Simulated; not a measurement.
Program: an electronic-structure code. Geometries: PBE0-D4/def2-TZVP. ΔE: electronic, gas phase. CBS: MP2 limit from def2 TZ/QZ plus the TZ coupled-cluster correction, frozen cores. This one scheme is used for every species. DFT in def2-TZVPP. HSE06 is defined as in plane-wave codes. Each species was taken in one conformer, which may not be the lowest.

Consider the ligand exchange at a B–C bond: `CBF` + `OCF` → `FBOCF` + CH₄.

Task: Is it downhill or uphill in electronic energy at CCSD(T)/CBS, and by how much? (An estimate is asked.)

Result: The calculation gave: Downhill: ΔE = -1.37 eV.

Task: What do these levels give: revPBE-D4, BLYP-D4, r2SCAN-D4, B2PLYP, PBE-QIDH, revPBE, HSE06, MP2/def2-SVP, SCS-MP2/def2-TZVPP, CCSD/def2-TZVPP, MP2/def2-QZVPP, HF/CBS(def2)? (An estimate is asked.)

Result: the program gave: revPBE-D4 -1.30, BLYP-D4 -1.39, r2SCAN-D4 -1.39, B2PLYP -1.40, PBE-QIDH -1.36, revPBE -1.27, HSE06 -1.32, MP2/def2-SVP -1.54, SCS-MP2/def2-TZVPP -1.41, CCSD/def2-TZVPP -1.39, MP2/def2-QZVPP -1.39, HF/CBS(def2) -1.46 eV.

Largest T1 diagnostic among the species: 0.013.

Leaving LDA and LC-ωPBE aside and taking each functional with its dispersion term where it has one, the values, not all of them listed here, spread over 0.13 eV, from BHLYP-D4 to revPBE-D4. LDA lies −0.06 eV from PBE without D4. At CCSD(T), def2-SVP lies −0.16 eV from the extrapolated value and def2-TZVPP −0.03 eV.

Wall times of runs on species here (5 to 8 atoms): revPBE-D4/def2-TZVPP single point (4 runs), 0.25 to 3.4 s each; PBE0-D4/def2-TZVP vibrational analysis (4 runs), 1.7 s to 2.9 min each. They ran on 2 threads of AMD EPYC 7R13 or Arm Neoverse N1 (where recorded). Some hosts were shared, and the program was a development build.
